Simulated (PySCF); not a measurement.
Q: Write Cartesian coordinates for `Brc1cccc[o+]1` as optimised with PBE0/def2-SVP. (Charge +1.)

A: 
```xyz
11
C5H4BrO angstrom
Br     3.0584   -0.8516   -0.5537
C      1.3204   -0.3832   -0.2424
C      0.8799    0.9114    0.0010
C     -0.4792    1.1081    0.2202
C     -1.3632    0.0161    0.1936
C     -0.8408   -1.2243   -0.0523
O      0.4615   -1.3852   -0.2589
H      1.5975    1.7332    0.0143
H     -0.8566    2.1163    0.4134
H     -2.4355    0.1308    0.3610
H     -1.3898   -2.1667   -0.1050
```

Any rigid rotation of these coordinates is as good. Atoms count from 1 in this order. C3 (aromatic CH carbon) is planar (angles 122.3°, 119.7° and 118.0°, sum 360.0°, 0.00 Å off the plane of its three neighbours). O7 (ring oxygen) is bent (angle 123.0°). The 4 C–C bonds span 1.368 Å (C5–C6, aromatic) to 1.405 Å (C4–C5, aromatic), a spread of 0.037 Å. C5 (aromatic CH carbon) is planar (angles 122.2°, 119.9° and 117.9°, sum 360.0°, 0.00 Å off the plane of its three neighbours).

Bonds between heavy atoms (Å): Br1–C2 1.827, C2–C3 1.389, C3–C4 1.391, C4–C5 1.405, C5–C6 1.368, C6–O7 1.328, C2–O7 1.320.

Level of theory: PySCF, PBE0/def2-SVP geometry optimisation, gas phase.

Point group: Cs (tolerance 0.08 Å). PBE0/def2-SVP frequencies: not computed here. Isolated species at its PBE0/def2-SVP geometry, gas phase.

Time: 45 s; peak memory 0.60 GiB. Hardware: one thread of an Intel Xeon Platinum 8488C, no GPU, shared host with 192 logical CPUs at a one-minute load of 29. This is the geometry optimisation.
